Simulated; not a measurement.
The numbers below are computed, except where a source is named.
The rhodium ion Rh+, 44 electrons, occupied as [Ar] 3d10 4p6 4d8 5d2 (not the ground configuration). Level of theory: Dirac Kohn-Sham, SOGGA, spin-unpolarised, spherical densities, point nucleus; open shells fill j = l - 1/2 first (a radial shooting solver on a logarithmic mesh with Libxc functionals).

Normalised radial functions P(r) = r R(r) (large component), r in bohr:

r          3d3/2    4p3/2    5d5/2
0.002043  0.0000   0.0019   0.0000
0.002769  0.0001   0.0034   0.0000
0.003753  0.0002   0.0060   0.0000
0.005086  0.0004   0.0106   0.0000
0.006893  0.0009   0.0185   0.0001
0.009342  0.0020   0.0319   0.0001
0.01266   0.0046   0.0539   0.0003
0.01716   0.0103   0.0886   0.0008
0.02326   0.0229   0.1403   0.0018
0.03152   0.0495   0.2109   0.0040
0.04271   0.1034   0.2945   0.0085
0.05789   0.2062   0.3690   0.0172
0.07846   0.3864   0.3886   0.0323
0.1063    0.6675   0.2903   0.0556
0.143     1.0289   0.0423   0.0841
0.1937    1.4116  -0.3162   0.1096
0.2626    1.6509  -0.5826   0.1122
0.3559    1.5883  -0.4947   0.0703
0.4823    1.2053   0.0321  -0.0209
0.6536    0.6825   0.7212  -0.1315
0.8858    0.2686   1.1023  -0.2004
1.201     0.0663   0.9573  -0.1700
1.627     0.0090   0.5320  -0.0305
2.205     0.0006   0.1861   0.1759
2.989     0.0000   0.0375   0.3779
4.05      0.0000   0.0039   0.5007
5.489     0.0000   0.0002   0.4521
7.439     0.0000   0.0000   0.2552
10.08     0.0000   0.0000   0.0870
13.66     0.0000   0.0000   0.0154

3d3/2: eigenvalue -334.60 eV, 0 radial nodes, <r> = 0.368 bohr, 90 % of the charge inside 0.585 bohr. 4p3/2: eigenvalue -75.735 eV, 2 radial nodes at r = 0.149, 0.475 bohr, <r> = 1.06 bohr, 90 % of the charge inside 1.56 bohr. 5d5/2 (empty): eigenvalue -5.183 eV, 2 radial nodes at r = 0.454, 1.71 bohr, <r> = 4.93 bohr, 90 % of the charge inside 7.18 bohr.

The calculation behind this needed 0.19 s of wall time on one thread of Arm Neoverse N1. The host was shared, so the time is rough.
